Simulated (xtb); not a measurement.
xtb input:

```bash
xtb mol.xyz --gfn 2 --sp --chrg 0 --uhf 0
```
mol.xyz:
```
3

Zr     0.00177991     0.00247453    -0.04397706
H      1.53398685    -0.06285687     0.94231603
H     -1.60518343    -0.03612437     0.81676637
```

Problem. What final total energy does it print?

Solution. -2.44259 Eh (GFN2-xTB).

This is an excited singlet: at this geometry the triplet lies 0.18 eV lower at CCSD(T)/CBS(def2-TZVPPD,def2-QZVPPD).
